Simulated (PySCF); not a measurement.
Al2(mu-F)2(Cl)4 (Al2Cl4F2), SMILES [Al]([F])([Cl])[Cl].[F][Al]([Cl])[Cl] (of the two monomers; the molecule is their bridged dimer), neutral, multiplicity 1. Atoms are numbered in the order given.

```xyz
8

Al     0.0000     0.0000     1.4050
Al     0.0000     0.0000    -1.4050
F      1.1723     0.0000     0.0000
Cl     0.0000     1.8446     2.3669
Cl     0.0000    -1.8446     2.3669
F     -1.1723     0.0000     0.0000
Cl     0.0000     1.8446    -2.3669
Cl     0.0000    -1.8446    -2.3669
```

The structure is a stationary point at B3LYP-D3(BJ)/def2-SVP. The isomer is the one that the SMILES or the coordinates give; other isomers of the formula were not compared.

Level of theory: PBE/def2-TZVP (PySCF).

ESP charges are fitted to the potential on shells at 1.4 to 2.0 van der Waals radii. Atomic charges (e):

| atom | IAO | ESP fit | Mulliken |
|---|---|---|---|
| Al1 | 1.11 | 0.40 | 0.57 |
| Al2 | 1.11 | 0.40 | 0.57 |
| F3 | -0.48 | -0.10 | -0.20 |
| Cl4 | -0.31 | -0.15 | -0.19 |
| Cl5 | -0.31 | -0.15 | -0.19 |
| F6 | -0.48 | -0.10 | -0.20 |
| Cl7 | -0.31 | -0.15 | -0.19 |
| Cl8 | -0.31 | -0.15 | -0.19 |
